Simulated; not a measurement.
Md30+, configuration [Xe] 4f14 5d3.

Calculated with a radial shooting solver on a logarithmic mesh with Libxc functionals: scalar-relativistic Kohn-Sham, LB94 model potential, spin-polarised, spherical densities, finite nucleus; open shells are filled with parallel spins first (spin-orbit coupling, left out, can overturn this in heavy ions); Fermi nuclear charge, rms radius 5.89 fm (estimated from 0.836 A^(1/3) + 0.57 fm).

Energy parts (hartree):
| part | energy |
|---|---|
| kinetic | 43466.8873 |
| electron-nucleus | -88724.7287 |
| Hartree | 10551.5931 |
(The LB94 potential has no energy functional, so no total or exchange-correlation energy is given.)

Orbitals (lengths in bohr, moments of r in powers of bohr; <r^-3> diverges for s and p1/2; r(90%) holds 90 % of the orbital's charge):
| orbital | occ. | eigenvalue (hartree) | r(90%) | <r^-3> |
|---|---|---|---|---|
| 1s up | 1 | -5422.014 | 0.0221 | - |
| 1s down | 1 | -5422.016 | 0.0221 | - |
| 2s up | 1 | -1079.411 | 0.0776 | - |
| 2s down | 1 | -1079.398 | 0.0776 | - |
| 2p up | 3 | -870.2182 | 0.0778 | 71880 |
| 2p down | 3 | -870.2075 | 0.0778 | 71880 |
| 3s up | 1 | -304.5599 | 0.188 | - |
| 3s down | 1 | -304.5418 | 0.188 | - |
| 3p up | 3 | -247.6874 | 0.201 | 18130 |
| 3p down | 3 | -247.6713 | 0.201 | 18130 |
| 3d up | 5 | -205.3562 | 0.190 | 1832 |
| 3d down | 5 | -205.3276 | 0.190 | 1832 |
| 4s up | 1 | -104.4740 | 0.390 | - |
| 4s down | 1 | -104.4398 | 0.391 | - |
| 4p up | 3 | -85.89418 | 0.429 | 5051 |
| 4p down | 3 | -85.87201 | 0.429 | 5044 |
| 4d up | 5 | -69.70446 | 0.451 | 477.9 |
| 4d down | 5 | -69.68793 | 0.451 | 477.2 |
| 4f up | 7 | -53.55963 | 0.446 | 112.5 |
| 4f down | 7 | -53.54693 | 0.447 | 112.4 |
| 5s up | 1 | -46.52718 | 0.741 | - |
| 5s down | 1 | -46.53079 | 0.740 | - |
| 5p up | 3 | -39.92263 | 0.821 | 1573 |
| 5p down | 3 | -39.89173 | 0.819 | 1588 |
| 5d up | 3 | -33.65074 | 0.896 | 143.3 |
| 5d down | 0 | -33.59679 | 0.895 | 144.9 |
| 6s up | 0 | -26.65428 | 1.23 | - |
| 6s down | 0 | -26.57871 | 1.24 | - |
| 6p up | 0 | -23.67259 | 1.35 | 697.0 |
| 6p down | 0 | -23.61163 | 1.35 | 692.6 |

The highest occupied level is 5d up at -915.68 eV. The spin density at the nucleus is -85.8 e/bohr^3 (1s 4.3, 2s -46.8, 3s 49.7, 4s 45.2, 5s -138.3). Spin moment in Bohr magnetons: 3. For comparison, the ionisation energy in NIST's Atomic Spectra Database is 920 eV (theoretical). In exact Kohn-Sham theory the highest level is minus the ionisation energy, but local and semilocal functionals leave it too shallow, through self-interaction and a potential that decays too fast; potentials with the right tail come closer. The density falls to 0.001 e/bohr^3 at r = 1.44 bohr. Summed over all electrons, <r^2> = 7.874 bohr^2, which gives a Langevin (diamagnetic) susceptibility term of -6.24 x 10^-6 cm^3/mol.

Time and hardware: the calculation behind this took 0.31 s of wall time on one thread (processor not recorded).
